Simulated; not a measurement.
`N=C([SiH3])BO` + CH₃SH → `CSC(=N)BO` + SiH₄  (substitution at a C–Si bond)

Program: an electronic-structure code. Geometries: PBE0-D4/def2-TZVP. ΔE: electronic, gas phase. CCSD(T)/CBS adds triple-zeta CCSD(T) − MP2 to the extrapolated MP2 energy (def2 sets, frozen cores). This one scheme is used for every species. DFT in def2-TZVPP. B3LYP here is the variant with VWN-RPA as its local correlation; programs differ in this. HSE06 is defined as in plane-wave codes. One conformer a species, not always the lowest.

| level | ΔE (kcal/mol) | difference from CCSD(T)/CBS |
| --- | --- | --- |
| LDA (SPW92) | -11.7 | -7.2 |
| PBE-D4 | -8.5 | -4.0 |
| revPBE-D4 | -8.6 | -4.1 |
| BLYP-D4 | -7.3 | -2.8 |
| B97M-V | -6.7 | -2.2 |
| PBE0-D4 | -6.7 | -2.2 |
| r2SCANh-D4 | -7.6 | -3.1 |
| r2SCAN0-D4 | -6.7 | -2.2 |
| HSE06-D4 | -6.7 | -2.2 |
| BHLYP-D4 | -4.0 | 0.5 |
| CAM-B3LYP-D4 | -5.3 | -0.8 |
| ωB97X-V | -5.0 | -0.5 |
| ωB97M-V | -4.7 | -0.2 |
| B2PLYP | -5.4 | -0.9 |
| PBE | -7.9 | -3.4 |
| revPBE | -6.4 | -1.9 |
| BLYP | -5.9 | -1.4 |
| r2SCAN | -8.1 | -3.6 |
| PBE0 | -6.2 | -1.7 |
| B3LYP | -4.9 | -0.4 |
| r2SCAN0 | -6.5 | -2.0 |
| HSE06 | -6.2 | -1.7 |
| BHLYP | -3.4 | 1.1 |
| CAM-B3LYP | -4.8 | -0.3 |
| LC-ωPBE | -4.9 | -0.4 |
| RPA@PBE/def2-TZVPP | -4.0 | 0.5 |
| HF/def2-SVP | -0.4 | 4.1 |
| MP2/def2-SVP | -7.3 | -2.8 |
| CCSD(T)/def2-SVP | -5.9 | -1.4 |
| HF/def2-TZVPP | 0.1 | 4.6 |
| MP2/def2-TZVPP | -6.2 | -1.7 |
| SCS-MP2/def2-TZVPP | -4.7 | -0.2 |
| CCSD/def2-TZVPP | -3.0 | 1.5 |
| CCSD(T)/def2-TZVPP | -4.5 | 0.0 |
| HF/def2-QZVPP | 0.3 | 4.8 |
| MP2/def2-QZVPP | -6.2 | -1.7 |
| SCS-MP2/def2-QZVPP | -4.6 | -0.1 |
| HF/CBS(def2) | 0.3 | 4.8 |
| MP2/CBS(def2) | -6.2 | -1.7 |
| CCSD/CBS(def2) | -3.0 | 1.5 |
| CCSD(T)/CBS | -4.5 | 0 |

Largest T1 diagnostic among the species: 0.015.

The D4 term adds −0.9 kcal/mol with B3LYP and −0.5 kcal/mol with PBE0; it sums over pairs of atoms, weighted by their polarisabilities, and B3LYP, whose exchange is more repulsive, gets the larger term. From PBE to PBE0 (25 % exact exchange), in def2-TZVPP and without D4, ΔE moves by +1.7 kcal/mol. At CCSD(T), def2-SVP lies −1.4 kcal/mol from the extrapolated value and def2-TZVPP +0.0 kcal/mol.

CCSD(T)/CBS has its own doubt, a few kJ/mol and more with outer-core shells, so smaller differences from it don't rank the levels.

Wall-clock times of runs on species here (5 to 12 atoms): BLYP-D4/def2-TZVPP single point (4 runs), 0.3 to 2.7 s each; BHLYP-D4/def2-TZVPP single point (4 runs), 0.4 to 3.6 s each; B3LYP-D4/def2-TZVPP single point (4 runs), 0.5 to 4.9 s each; wB97X-V/def2-TZVPP single point (4 runs), 0.9 to 9.5 s each; CCSD(T)/def2-QZVPP single point (2 runs), 12 to 14 s each; PBE0-D4/def2-TZVP vibrational analysis (4 runs), 7.5 s to 3.8 min each. They ran on 2 to 4 threads of various AMD EPYC and Intel Xeon processors (where recorded). Some hosts were shared with other jobs. The program was a development build.
